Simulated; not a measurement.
Ac LXXXIV, 6 electrons, occupied as [He] 2s2 2p2.

Method: scalar-relativistic Kohn-Sham, PBE, spin-unpolarised, spherical densities, point nucleus; computed with a radial shooting solver on a logarithmic mesh with Libxc functionals.

Energy parts (eV):
total: -356131.36
kinetic: 450567.46
electron-nucleus: -815692.83
Hartree: 12113.19
exchange-correlation: -3119.18

Orbitals (lengths in bohr, moments of r in powers of bohr; <r^-3> diverges for s and p1/2; r(max) is where P^2 peaks):
| orbital | occ. | eigenvalue (eV) | <r^-3> | <r^2> | r(max) |
|---|---|---|---|---|---|
| 1s | 2 | -117534.1 | - | 0.0002850 | 0.008592 |
| 2s | 2 | -28981.34 | - | 0.004052 | 0.04985 |
| 2p | 2 | -25926.32 | 44780 | 0.003486 | 0.04189 |
| 3s | 0 | -12206.93 | - | 0.02197 | 0.1324 |
| 3p | 0 | -11310.50 | 13780 | 0.02196 | 0.1312 |

The highest occupied level is 2p at -25926 eV. For comparison, the ionisation energy in NIST's Atomic Spectra Database is 28610 eV (theoretical). In exact Kohn-Sham theory the highest level is minus the ionisation energy, but local and semilocal functionals leave it too shallow, through self-interaction and a potential that decays too fast; potentials with the right tail come closer.

Beside tabulated values, note that spin-unpolarised runs miss the spin-polarisation part of the exchange energy of open shells, and scalar-relativistic runs lack spin-orbit coupling.

Timing: the calculation behind this took 0.05 s on one thread (processor not recorded).
